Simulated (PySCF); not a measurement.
## ²⁹Si chemical shifts

How the numbers were obtained: PBE0/pcSseg-1 with gauge-including orbitals, GFN2-xTB structure, in PySCF 2.14.0 with density-fitted response routines (no solvent model, rapidly exchanging positions averaged, non-relativistic Hamiltonian, one conformer).

Shieldings were converted by a linear fit to measured shifts: ²⁹Si: δ = 279.94 − 0.822σ (rms 8.9 ppm, 72 shifts, 25.8 ppm with the 6 outliers that the fit left out vs TMS, solution or neat liquid). Occasional misses reach two or three times the rms, and more in compound classes unlike the fitted ones.

Task: Give the ²⁹Si shifts of `C#C[C@@H]1CS[SiH2]S1`, `[SiH3]Sc1ccsc1`, `C[Si@H]([SiH2]O[SiH3])S[SiH3]`, `[SiH3]O[SiH2]O[SiH3]`, `O[Si@@H]([SiH3])O[SiH3]`, `[SiH3]Sc1cccs1`.

Result: 
```json
{"compound": "C#C[C@@H]1CS[SiH2]S1", "environment": "silicon bonded to 2 S, 2 H, in a 5-membered ring", "δ (ppm)": "-9.7"}
{"compound": "[SiH3]Sc1ccsc1", "environment": "silicon bonded to S, 3 H", "δ (ppm)": "-58.3"}
{"compound": "[CH3:1][Si@H:2]([SiH2:3][O:4][SiH3:5])[S:6][SiH3:7]", "environment": "Si2: silicon bonded to C, S, Si, H", "δ (ppm)": "-32.5"}
{"compound": "[CH3:1][Si@H:2]([SiH2:3][O:4][SiH3:5])[S:6][SiH3:7]", "environment": "Si3: silicon bonded to O, Si, 2 H", "δ (ppm)": "-35.1"}
{"compound": "[CH3:1][Si@H:2]([SiH2:3][O:4][SiH3:5])[S:6][SiH3:7]", "environment": "Si5: silicon bonded to O, 3 H", "δ (ppm)": "-42.0"}
{"compound": "[CH3:1][Si@H:2]([SiH2:3][O:4][SiH3:5])[S:6][SiH3:7]", "environment": "Si7: silicon bonded to S, 3 H", "δ (ppm)": "-57.7"}
{"compound": "[SiH3:1][O:2][SiH2:3][O:4][SiH3:5]", "environment": "Si1/5: silicon bonded to O, 3 H (×2)", "δ (ppm)": "-43.2"}
{"compound": "[SiH3:1][O:2][SiH2:3][O:4][SiH3:5]", "environment": "Si3: silicon bonded to 2 O, 2 H", "δ (ppm)": "-43.6"}
{"compound": "[OH:1][Si@@H:2]([SiH3:3])[O:4][SiH3:5]", "environment": "Si2: silicon bonded to 2 O, Si, H", "δ (ppm)": "-19.4"}
{"compound": "[OH:1][Si@@H:2]([SiH3:3])[O:4][SiH3:5]", "environment": "Si5: silicon bonded to O, 3 H", "δ (ppm)": "-44.7"}
{"compound": "[OH:1][Si@@H:2]([SiH3:3])[O:4][SiH3:5]", "environment": "Si3: silicon bonded to Si, 3 H", "δ (ppm)": "-110.9"}
{"compound": "[SiH3]Sc1cccs1", "environment": "silicon bonded to S, 3 H", "δ (ppm)": "-55.6"}
```

Time and hardware: 6 timed runs behind this (PBE0/pcSseg-1 NMR shielding; inputs of 13 to 19 atoms) needed 12 to 81 s of wall time each (median 21 s), on one thread of Arm Neoverse V1 or Arm Neoverse V2 (where recorded). Some hosts were shared with other jobs, which can slow a run.
